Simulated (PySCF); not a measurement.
CH5AlCl2O, neutral, multiplicity 1. Atoms are numbered in the order given.

```xyz
10

Al     0.5510    -0.5801    -0.1137
H      1.5154    -1.4218    -1.0211
Cl     1.3618     0.4545     1.5902
Cl    -1.4518    -1.2909     0.1341
C     -0.9238     1.3751    -1.9184
O      0.2018     1.1042    -1.0581
H     -1.8614     1.3430    -1.3465
H     -0.9360     0.5871    -2.6806
H     -0.7799     2.3516    -2.4002
H      0.3567     1.8155    -0.4114
```

Geometry optimised at B3LYP-D3(BJ)/def2-SVP. The structure was generated by enumeration; whether it is a known compound was not checked.

Level of theory: B3LYP-D3(BJ)/def2-SVP in PySCF 2.14.0.

Frequencies are harmonic and unscaled.

```json
[
 {"mode": "1", "ν (cm⁻¹)": "61", "IR (km/mol)": "2.1", "moving atoms (share of kinetic energy)": "H 42 %, C 23 %, O 17 %, Cl 13 %"},
 {"mode": "2", "ν (cm⁻¹)": "112", "IR (km/mol)": "1.1", "moving atoms (share of kinetic energy)": "H 42 %, Cl 30 %, C 19 %"},
 {"mode": "3", "ν (cm⁻¹)": "125", "IR (km/mol)": "4.6", "moving atoms (share of kinetic energy)": "H 54 %, C 20 %, Cl 19 %"},
 {"mode": "4", "ν (cm⁻¹)": "145", "IR (km/mol)": "3.2", "moving atoms (share of kinetic energy)": "Cl 68 %, Al 14 %, O 13 %"},
 {"mode": "5", "ν (cm⁻¹)": "217", "IR (km/mol)": "18.2", "moving atoms (share of kinetic energy)": "O 29 %, Cl 28 %, Al 19 %, H 17 %"},
 {"mode": "6", "ν (cm⁻¹)": "254", "IR (km/mol)": "2.8", "moving atoms (share of kinetic energy)": "O 36 %, C 21 %, H 17 %, Al 15 %, Cl 11 %"},
 {"mode": "7", "ν (cm⁻¹)": "430", "IR (km/mol)": "64.0", "moving atoms (share of kinetic energy)": "O 44 %, Al 38 %, H 12 %"},
 {"mode": "8", "ν (cm⁻¹)": "445", "IR (km/mol)": "23.3", "moving atoms (share of kinetic energy)": "Cl 53 %, Al 38 %"},
 {"mode": "9", "ν (cm⁻¹)": "532", "IR (km/mol)": "110.3", "moving atoms (share of kinetic energy)": "Al 48 %, Cl 32 %, H 18 %"},
 {"mode": "10", "ν (cm⁻¹)": "563", "IR (km/mol)": "40.0", "moving atoms (share of kinetic energy)": "H 79 %, Al 13 %"},
 {"mode": "11", "ν (cm⁻¹)": "615", "IR (km/mol)": "234.8", "moving atoms (share of kinetic energy)": "H 83 %, Al 10 %"},
 {"mode": "12", "ν (cm⁻¹)": "682", "IR (km/mol)": "236.3", "moving atoms (share of kinetic energy)": "H 86 %, Al 12 %"},
 {"mode": "13", "ν (cm⁻¹)": "1028", "IR (km/mol)": "73.4", "moving atoms (share of kinetic energy)": "C 47 %, O 41 %, H 12 %"},
 {"mode": "14", "ν (cm⁻¹)": "1102", "IR (km/mol)": "107.9", "moving atoms (share of kinetic energy)": "H 86 %"},
 {"mode": "15", "ν (cm⁻¹)": "1173", "IR (km/mol)": "0.8", "moving atoms (share of kinetic energy)": "H 78 %, C 18 %"},
 {"mode": "16", "ν (cm⁻¹)": "1338", "IR (km/mol)": "88.6", "moving atoms (share of kinetic energy)": "H 75 %, C 14 %, O 11 %"},
 {"mode": "17", "ν (cm⁻¹)": "1464", "IR (km/mol)": "5.1", "moving atoms (share of kinetic energy)": "H 93 %"},
 {"mode": "18", "ν (cm⁻¹)": "1470", "IR (km/mol)": "6.9", "moving atoms (share of kinetic energy)": "H 92 %"},
 {"mode": "19", "ν (cm⁻¹)": "1477", "IR (km/mol)": "23.0", "moving atoms (share of kinetic energy)": "H 97 %"},
 {"mode": "20", "ν (cm⁻¹)": "1992", "IR (km/mol)": "176.8", "moving atoms (share of kinetic energy)": "H 97 %"},
 {"mode": "21", "ν (cm⁻¹)": "3060", "IR (km/mol)": "19.7", "moving atoms (share of kinetic energy)": "H 98 %"},
 {"mode": "22", "ν (cm⁻¹)": "3166", "IR (km/mol)": "7.4", "moving atoms (share of kinetic energy)": "H 90 %, C 10 %"},
 {"mode": "23", "ν (cm⁻¹)": "3185", "IR (km/mol)": "2.6", "moving atoms (share of kinetic energy)": "H 90 %, C 10 %"},
 {"mode": "24", "ν (cm⁻¹)": "3724", "IR (km/mol)": "138.4", "moving atoms (share of kinetic energy)": "H 94 %"}
]
```
